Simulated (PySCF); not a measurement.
A geometry optimisation, step by step.

Species: C2H10BNO.
SMILES with atom numbers: `[CH3:1][CH2:2][O:3][BH2-:4][NH3+:5]` (hydrogens: H6, H7, H8 on C1; H9, H10 on C2; H11, H12 on B4; H13, H14, H15 on N5)

Computed by this run: PBE0-D3(BJ)/def2-SVP geometry optimisation, gas phase in PySCF; density fitting, grid level 1; the optimiser is geomeTRIC in internal coordinates, started from a GFN2-xTB structure with every atom displaced at random (about 0.01 Å). The frame can shift and turn from step to step; on so coarse a grid that alone can change the energy by a few meV, and forces under 0.02 eV/Å are noise.

Step 0: E = -6439.3254 eV, largest atomic force 2.278 eV/Å
```
atom  x, y, z in Å  |  force x, y, z in eV/Å
C1     -2.409   -0.060   -0.252   -0.340   1.929  -0.039
C2     -0.980    0.227    0.116    0.337  -0.391   0.212
O3     -0.138   -0.437   -0.774    0.918  -0.257   0.402
B4      1.178   -0.876   -0.343   -1.445   1.686  -0.013
N5      2.213    0.544   -0.521   -2.110  -0.622   0.595
H6     -3.099    0.517    0.406    0.175  -0.305  -0.188
H7     -2.631   -1.100   -0.180   -0.231  -1.219   0.071
H8     -2.596    0.284   -1.287   -0.004  -0.191   0.100
H9     -0.796   -0.090    1.173    0.048   0.052  -0.280
H10    -0.789    1.318    0.086   -0.095   0.195   0.042
H11     1.614   -1.634   -1.109    0.798  -0.918  -0.892
H12     1.280   -1.131    0.828    0.131  -0.132   0.564
H13     3.141    0.302   -0.302    1.708  -0.304   0.263
H14     2.114    0.852   -1.467    0.061   0.347  -0.836
H15     1.882    1.267    0.113    0.049   0.129  -0.002
```

Step 1: E = -6439.4872 eV, largest atomic force 0.908 eV/Å
```
atom  x, y, z in Å  |  force x, y, z in eV/Å
C1     -2.409   -0.111   -0.164    0.020  -0.322   0.014
C2     -0.958    0.115    0.200    0.064   0.086  -0.052
O3     -0.122   -0.518   -0.713    0.090   0.063   0.074
B4      1.251   -0.750   -0.363   -0.566  -0.696  -0.142
N5      2.076    0.612   -0.670    0.691   0.389   0.010
H6     -3.080    0.413    0.530   -0.058   0.055   0.052
H7     -2.646   -1.192   -0.128    0.043   0.213  -0.042
H8     -2.610    0.246   -1.185   -0.009   0.009  -0.042
H9     -0.763   -0.251    1.228   -0.005   0.004   0.033
H10    -0.778    1.219    0.231    0.033  -0.064   0.014
H11     1.764   -1.578   -1.128   -0.005   0.142   0.161
H12     1.453   -0.977    0.838    0.060   0.064  -0.073
H13     3.073    0.436   -0.479   -0.337   0.155  -0.124
H14     1.976    0.908   -1.646   -0.013  -0.117   0.107
H15     1.777    1.389   -0.079   -0.008   0.018   0.010
```

Step 2: E = -6439.5118 eV, largest atomic force 0.404 eV/Å
```
atom  x, y, z in Å  |  force x, y, z in eV/Å
C1     -2.406   -0.105   -0.167   -0.016  -0.025   0.023
C2     -0.955    0.106    0.208   -0.024   0.027   0.009
O3     -0.128   -0.534   -0.708    0.181   0.005   0.028
B4      1.239   -0.774   -0.360   -0.297  -0.268  -0.057
N5      2.078    0.623   -0.674    0.213   0.158   0.035
H6     -3.078    0.423    0.527    0.001   0.001  -0.011
H7     -2.653   -1.177   -0.145    0.016   0.025  -0.010
H8     -2.596    0.262   -1.188   -0.002   0.008   0.001
H9     -0.769   -0.269    1.235   -0.004   0.003  -0.002
H10    -0.755    1.204    0.246    0.007  -0.019   0.002
H11     1.766   -1.594   -1.112    0.009   0.086   0.043
H12     1.455   -0.981    0.840    0.024   0.038  -0.019
H13     3.072    0.472   -0.493   -0.053   0.031  -0.033
H14     1.966    0.901   -1.651   -0.034  -0.042   0.010
H15     1.769    1.403   -0.089   -0.020  -0.027  -0.020
```

Step 3: E = -6439.5175 eV, largest atomic force 0.062 eV/Å
```
atom  x, y, z in Å  |  force x, y, z in eV/Å
C1     -2.402   -0.093   -0.172    0.007   0.033  -0.009
C2     -0.952    0.095    0.218   -0.029   0.004   0.024
O3     -0.124   -0.548   -0.697    0.026  -0.018   0.004
B4      1.235   -0.791   -0.350   -0.043  -0.012   0.014
N5      2.072    0.627   -0.680    0.038   0.049   0.006
H6     -3.076    0.435    0.520    0.009  -0.006  -0.002
H7     -2.660   -1.162   -0.168   -0.005  -0.027  -0.002
H8     -2.577    0.289   -1.190   -0.002   0.003   0.005
H9     -0.779   -0.292    1.243   -0.001  -0.001  -0.009
H10    -0.736    1.189    0.269    0.007   0.002  -0.003
H11     1.776   -1.598   -1.098    0.000  -0.011  -0.020
H12     1.465   -0.977    0.848   -0.009  -0.002   0.009
H13     3.069    0.497   -0.510    0.041  -0.002   0.002
H14     1.942    0.884   -1.659   -0.026  -0.006  -0.008
H15     1.752    1.406   -0.103   -0.014  -0.006  -0.010
```

Step 4: E = -6439.5183 eV, largest atomic force 0.027 eV/Å
```
atom  x, y, z in Å  |  force x, y, z in eV/Å
C1     -2.401   -0.087   -0.177    0.007   0.014  -0.008
C2     -0.953    0.089    0.226   -0.011   0.003   0.009
O3     -0.123   -0.552   -0.688    0.000  -0.006  -0.006
B4      1.236   -0.794   -0.343    0.013   0.018   0.015
N5      2.074    0.628   -0.686    0.000  -0.007   0.004
H6     -3.077    0.437    0.517    0.000  -0.004   0.004
H7     -2.665   -1.156   -0.185   -0.002  -0.008  -0.001
H8     -2.567    0.307   -1.191   -0.001   0.002   0.003
H9     -0.790   -0.307    1.249   -0.003  -0.001  -0.002
H10    -0.731    1.181    0.287    0.003   0.000   0.000
H11     1.776   -1.603   -1.089    0.004  -0.011  -0.016
H12     1.468   -0.972    0.856   -0.006   0.004   0.001
H13     3.073    0.506   -0.523    0.013  -0.002   0.000
H14     1.933    0.875   -1.667   -0.011  -0.003  -0.001
H15     1.752    1.411   -0.115   -0.005   0.000  -0.002
```

Step 5: E = -6439.5186 eV, largest atomic force 0.042 eV/Å
```
atom  x, y, z in Å  |  force x, y, z in eV/Å
C1     -2.400   -0.082   -0.181    0.001   0.002  -0.003
C2     -0.954    0.083    0.233    0.003  -0.001   0.001
O3     -0.121   -0.554   -0.681   -0.017  -0.004  -0.007
B4      1.237   -0.795   -0.336    0.034   0.025   0.004
N5      2.073    0.628   -0.693   -0.010  -0.021   0.004
H6     -3.077    0.438    0.515   -0.001  -0.003   0.002
H7     -2.668   -1.148   -0.203    0.001   0.003  -0.001
H8     -2.558    0.325   -1.192   -0.001   0.002   0.001
H9     -0.799   -0.323    1.254   -0.004   0.001   0.001
H10    -0.726    1.173    0.306    0.002  -0.001   0.002
H11     1.777   -1.607   -1.080    0.000  -0.006  -0.001
H12     1.473   -0.964    0.864   -0.004   0.001  -0.002
H13     3.074    0.510   -0.535   -0.003   0.001  -0.003
H14     1.923    0.864   -1.675   -0.002   0.000   0.001
H15     1.750    1.414   -0.127    0.002   0.001   0.001
```

Step 6: E = -6439.5189 eV, largest atomic force 0.038 eV/Å
```
atom  x, y, z in Å  |  force x, y, z in eV/Å
C1     -2.398   -0.072   -0.187   -0.003  -0.007   0.002
C2     -0.955    0.074    0.244    0.014  -0.003  -0.009
O3     -0.119   -0.559   -0.670   -0.024  -0.003  -0.002
B4      1.241   -0.794   -0.325    0.031   0.019  -0.010
N5      2.071    0.626   -0.703   -0.016  -0.024   0.002
H6     -3.078    0.438    0.512   -0.002  -0.001   0.001
H7     -2.674   -1.137   -0.231    0.003   0.009  -0.002
H8     -2.544    0.354   -1.191   -0.001   0.002  -0.001
H9     -0.814   -0.347    1.260   -0.004   0.002   0.003
H10    -0.717    1.161    0.334    0.002  -0.001   0.004
H11     1.779   -1.613   -1.064   -0.002   0.002   0.013
H12     1.478   -0.950    0.876    0.000  -0.002  -0.003
H13     3.074    0.516   -0.552   -0.011   0.002  -0.004
H14     1.911    0.847   -1.686    0.007   0.003   0.001
H15     1.748    1.417   -0.146    0.006   0.002   0.004
```

Step 7: E = -6439.5190 eV, largest atomic force 0.023 eV/Å
```
atom  x, y, z in Å  |  force x, y, z in eV/Å
C1     -2.395   -0.061   -0.193   -0.006  -0.008   0.004
C2     -0.955    0.063    0.256    0.015  -0.002  -0.011
O3     -0.117   -0.565   -0.660   -0.017  -0.006   0.003
B4      1.245   -0.793   -0.315    0.014   0.009  -0.017
N5      2.068    0.623   -0.714   -0.015  -0.013  -0.002
H6     -3.078    0.441    0.510   -0.001   0.001   0.000
H7     -2.679   -1.122   -0.262    0.003   0.008  -0.002
H8     -2.528    0.387   -1.190   -0.001   0.002  -0.002
H9     -0.830   -0.375    1.266   -0.003   0.001   0.004
H10    -0.707    1.146    0.365    0.001   0.000   0.004
H11     1.783   -1.621   -1.044   -0.001   0.005   0.017
H12     1.485   -0.933    0.888    0.003  -0.003  -0.002
H13     3.072    0.520   -0.570   -0.010   0.001  -0.002
H14     1.898    0.830   -1.700    0.009   0.005   0.000
H15     1.744    1.421   -0.166    0.007   0.001   0.004
```

Q: Summarise the path.

A: The energy falls by 0.1936 eV from step 0 to step 7; nine tenths of that is first reached at step 2. It falls at every step. The largest force goes from 2.278 to 0.023 eV/Å. Among the bonds B4–N5 changes most, from 1.767 to 1.686 Å; the atoms move by 0.200 Å rms after alignment.

Q: Follow the three bonds and two angles with the largest change from start to end.

A: 
```csv
step,E above end (eV),largest force (eV/Å),B4–N5 (Å),B4–H11 (Å),N5–H13 (Å),H13–N5–H14 (°),B4–N5–H15 (°)
0,0.1936,2.278,1.767,1.163,0.983,112.3,108.5
1,0.0318,0.908,1.622,1.238,1.030,108.7,112.3
2,0.0072,0.404,1.659,1.231,1.022,108.4,112.4
3,0.0015,0.062,1.679,1.226,1.019,108.4,112.2
4,0.0007,0.027,1.686,1.226,1.020,108.5,112.1
5,0.0004,0.042,1.688,1.226,1.020,108.6,112.0
6,0.0001,0.038,1.688,1.227,1.020,108.7,112.0
7,0.0000,0.023,1.686,1.227,1.020,108.7,112.0
```

The cost below is that of the whole optimisation. On one thread, Arm Neoverse V1 (aarch64), on a shared host, this took 39 s of wall time and 0.52 GiB of memory at its peak.
